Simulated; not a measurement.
A made-up structure of CH$_{6}$B$_{2}$Si, closed shell:

```xyz
10
angstrom
B -1.3084 1.5323 -0.9083
B -0.4792 0.4745 0.0469
C 1.2440 -1.4646 0.8946
Si 0.5954 -0.5142 -0.3739
H -2.3568 1.2480 -1.4234
H -0.9324 2.6582 -1.0986
H -0.7730 0.4997 1.2242
H 1.0466 -0.6607 -1.7124
H 1.9972 -2.2034 0.7924
H 0.9042 -1.3519 1.8923
```

It is relaxed with PBE-D4/def2-SVP and then PBE0-D4/def2-TZVP. Atoms count as bonded within 1.22 times the sum of their covalent radii (H–H: 0.88 Å). The end point is not checked to be a true minimum.

Problem. Does its bonding change? (A judgement: the text doesn't fix the answer.)

Solution. By the calculation: No: no bond forms or breaks.

Where it ends: The first stage lowers the energy by 3.22 eV in 8 steps. It ends as CH₆B₂Si ([BH2][BH][SiH][CH2]):
```
10
angstrom
B -1.4355 1.6662 -0.9318
B -0.7082 0.6845 0.1320
C 1.3837 -1.6079 0.9091
Si 0.6955 -0.6283 -0.3238
H -2.4279 1.3405 -1.5242
H -0.9995 2.7532 -1.1969
H -0.9761 0.6842 1.3017
H 1.1944 -0.8122 -1.7091
H 2.1567 -2.3495 0.7383
H 1.0542 -1.5129 1.9385
```

Labels in which every atom is bracketed show which atoms are joined, not bond orders.

For scale, one of the runs: PBE0-D4/def2-TZVP relaxation, 166 basis functions, launched by `dft run in.yaml --threads 2 --pin off --events-out ev --progress --plain --max-ram 4352MiB`. Hardware: 2 CPU threads of an Intel Xeon Platinum 8259CL, shared host. Wall time about 65 s.
